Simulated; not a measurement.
Consider the substitution at a C–Si bond: `CC[SiH](F)[SiH3]` + `OC(F)(F)F` → `CCOC(F)(F)F` + `F[SiH2][SiH3]`.

Calculated with an electronic-structure code (gas phase, PBE0-D4/def2-TZVP geometries, no zero-point term in ΔE). CCSD(T)/CBS adds triple-zeta CCSD(T) − MP2 to the extrapolated MP2 energy (def2 sets, frozen cores). Functionals use def2-TZVPP. B3LYP here is the variant with VWN-RPA as its local correlation; programs differ in this. HSE06 is defined as in plane-wave codes. One conformer a species, not always the lowest.

`CC[SiH](F)[SiH3]`:

```xyz
14

C     1.299   -0.223    1.904
C     0.942   -0.277    0.420
Si   -0.809    0.247    0.049
F    -1.022    1.754    0.581
Si   -1.300    0.189   -2.245
H     2.330   -0.538    2.078
H     0.650   -0.876    2.493
H     1.191    0.789    2.300
H     1.624    0.352   -0.164
H     1.065   -1.295    0.029
H    -1.765   -0.609    0.809
H    -1.139   -1.207   -2.740
H    -0.368    1.066   -3.004
H    -2.696    0.628   -2.510
```

`OC(F)(F)F`:

Z-matrix (Å, degrees):
```
C
F 1 1.340
F 1 1.319 2 108.6
O 1 1.341 2 112.3 3 -120.0
F 1 1.340 2 106.5 3 116.8
H 4 0.964 1 109.1 2 -59.9
```

`CCOC(F)(F)F`:

Z-matrix (Å, degrees):
```
C
C 1 1.504
H 1 1.091 2 110.8
H 1 1.092 2 109.6 3 -119.7
H 1 1.091 2 110.8 3 120.6
O 2 1.437 1 107.4 3 -60.4
H 2 1.093 1 111.4 3 58.8
H 2 1.093 1 111.4 3 -179.5
C 6 1.332 2 116.1 1 179.5
F 9 1.343 6 112.8 2 -60.5
F 9 1.343 6 112.8 2 60.0
F 9 1.323 6 108.5 2 179.7
```

`F[SiH2][SiH3]`:

```xyz
8

F     0.532   -1.651   -1.461
Si   -0.512   -0.921   -0.481
Si    0.500    0.947    0.506
H    -1.694   -0.528   -1.292
H    -0.937   -1.909    0.544
H     1.681    0.541    1.313
H    -0.497    1.597    1.401
H     0.928    1.923   -0.530
```

| level | ΔE (kJ/mol) | difference from CCSD(T)/CBS |
| --- | --- | --- |
| LDA (SPW92) | 66.8 | -1.4 |
| PBE-D4 | 71.0 | 2.8 |
| revPBE-D4 | 72.4 | 4.2 |
| BLYP-D4 | 63.8 | -4.4 |
| r2SCAN-D4 | 68.0 | -0.2 |
| B97M-V | 66.0 | -2.2 |
| PBE0-D4 | 72.0 | 3.8 |
| B3LYP-D4 | 64.6 | -3.6 |
| r2SCANh-D4 | 68.8 | 0.6 |
| r2SCAN0-D4 | 69.8 | 1.6 |
| BHLYP-D4 | 63.2 | -5.0 |
| ωB97X-V | 62.0 | -6.2 |
| ωB97M-V | 67.7 | -0.5 |
| B2PLYP | 63.4 | -4.8 |
| PBE-QIDH | 71.1 | 2.9 |
| PBE | 68.0 | -0.2 |
| revPBE | 68.4 | 0.2 |
| BLYP | 57.9 | -10.3 |
| r2SCAN | 67.2 | -1.0 |
| PBE0 | 69.2 | 1.0 |
| B3LYP | 59.6 | -8.6 |
| r2SCANh | 67.9 | -0.3 |
| r2SCAN0 | 68.8 | 0.6 |
| HSE06 | 69.4 | 1.2 |
| BHLYP | 58.2 | -10.0 |
| CAM-B3LYP | 57.9 | -10.3 |
| LC-ωPBE | 68.6 | 0.4 |
| RPA@PBE/def2-TZVPP | 58.1 | -10.1 |
| HF/def2-SVP | 47.1 | -21.1 |
| CCSD/def2-SVP | 55.5 | -12.7 |
| MP2/def2-TZVPP | 73.2 | 5.0 |
| SCS-MP2/def2-TZVPP | 65.4 | -2.8 |
| CCSD/def2-TZVPP | 65.1 | -3.1 |
| CCSD(T)/def2-TZVPP | 66.2 | -2.0 |
| HF/def2-QZVPP | 50.3 | -17.9 |
| MP2/def2-QZVPP | 74.1 | 5.9 |
| SCS-MP2/def2-QZVPP | 66.6 | -1.6 |
| HF/CBS(def2) | 50.2 | -18.0 |
| MP2/CBS(def2) | 75.2 | 7.0 |
| CCSD/CBS(def2) | 67.1 | -1.1 |
| CCSD(T)/CBS | 68.2 | 0 |

Largest T1 diagnostic among the species: 0.012.

At CCSD(T), def2-SVP lies −12.6 kJ/mol from the extrapolated value and def2-TZVPP −2.0 kJ/mol. Leaving LDA and LC-ωPBE aside and taking each functional with its dispersion term where it has one, the values, not all of them listed here, spread over 11.4 kJ/mol, from CAM-B3LYP-D4 to revPBE-D4.

CCSD(T)/CBS has its own doubt, a few kJ/mol and more with outer-core shells, so smaller differences from it don't rank the levels.

Wall-clock times of runs on species here (6 to 14 atoms): revPBE-D4/def2-TZVPP single point (4 runs), 1.3 to 2.8 s each on 2 to 4 threads, plus one NVIDIA H100 GPU for one of the runs; r2SCAN-D4/def2-TZVPP single point (4 runs), 2.5 to 6 s each on 2 to 4 threads, plus one NVIDIA H100 GPU for one of the runs; CAM-B3LYP-D4/def2-TZVPP single point (4 runs), 1.6 to 7 s each on 2 to 4 threads, plus one NVIDIA H100 GPU for one of the runs; B97M-V/def2-TZVPP single point (4 runs), 2.9 to 11 s each on 2 to 4 threads, plus one NVIDIA H100 GPU for one of the runs; wB97M-V/def2-TZVPP single point (4 runs), 4.7 to 15 s each on 2 to 4 threads, plus one NVIDIA H100 GPU for one of the runs; PBE0-D4/def2-TZVP vibrational analysis (4 runs), 40 s to 4.4 min each on 2 to 4 threads, plus one NVIDIA H100 GPU for one of the runs. The processor was Intel Xeon Platinum 8175M (where recorded). Some hosts and some GPUs were shared with other jobs. The program was a development build.
